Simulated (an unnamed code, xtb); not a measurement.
## How methods differ on C3H7As (SMILES C=C(C)[AsH2])

The species is C3H7As (11 atoms), meant as a singlet with charge 0. As SMILES, `C=C(C)[AsH2]`. Geometry: relaxed at PBE0-D4/def2-TZVP. This is one conformer, not always the lowest.

```xyz
11

C    -0.8090    1.4337    0.0447
C    -0.1446    0.2916   -0.0944
C     0.1599   -0.6242    1.0438
As    0.4480   -0.1793   -1.8977
H    -1.0200    2.0839   -0.7972
H    -1.1679    1.7596    1.0182
H    -0.2750   -1.6138    0.8750
H     1.2388   -0.7720    1.1478
H    -0.2290   -0.2308    1.9869
H     1.8657   -0.5691   -1.4855
H    -0.0016   -1.6366   -1.8211
```

Each level gives the dipole moment (D). The values are calculated.

```json
{"level": "GFN2-xTB", "kind": "semi-empirical", "program": "xtb", "value (D)": "1.39"}
{"level": "GFN0-xTB", "kind": "semi-empirical", "program": "xtb", "value (D)": "0.93"}
{"level": "GFN1-xTB", "kind": "semi-empirical", "program": "xtb", "value (D)": "1.19"}
{"level": "HF/STO-3G", "kind": "Hartree–Fock", "program": "unnamed code", "value (D)": "0.94", "CPU time": "1.8 s"}
{"level": "HF/3-21G", "kind": "Hartree–Fock", "program": "unnamed code", "value (D)": "1.01", "CPU time": "2.5 s"}
{"level": "HF/def2-SVP", "kind": "Hartree–Fock", "program": "unnamed code", "value (D)": "1.03", "CPU time": "11 s"}
{"level": "SVWN5/6-31G* (spherical functions)", "kind": "LDA", "program": "unnamed code", "value (D)": "1.38", "CPU time": "10 s"}
{"level": "B3LYP/6-31G* (spherical functions)", "kind": "global hybrid", "program": "unnamed code", "value (D)": "1.16", "CPU time": "15 s"}
{"level": "B3LYP/6-31G* (Cartesian functions)", "kind": "global hybrid", "program": "unnamed code", "value (D)": "1.17", "CPU time": "16 s"}
{"level": "PBE0/def2-SVP", "kind": "global hybrid", "program": "unnamed code", "value (D)": "1.09", "CPU time": "18 s"}
```

All-electron rows without a relativistic Hamiltonian named are non-relativistic. The values span 0.93 to 1.39 D. Magnitudes only. Sets without polarisation functions give poor dipoles. CPU times are rough (shared hosts, several kinds of processor).

Hardware for the timed runs behind this: one thread of AMD EPYC 7R43 (Zen 3). The machines were shared with other jobs. The unnamed code was a development build.
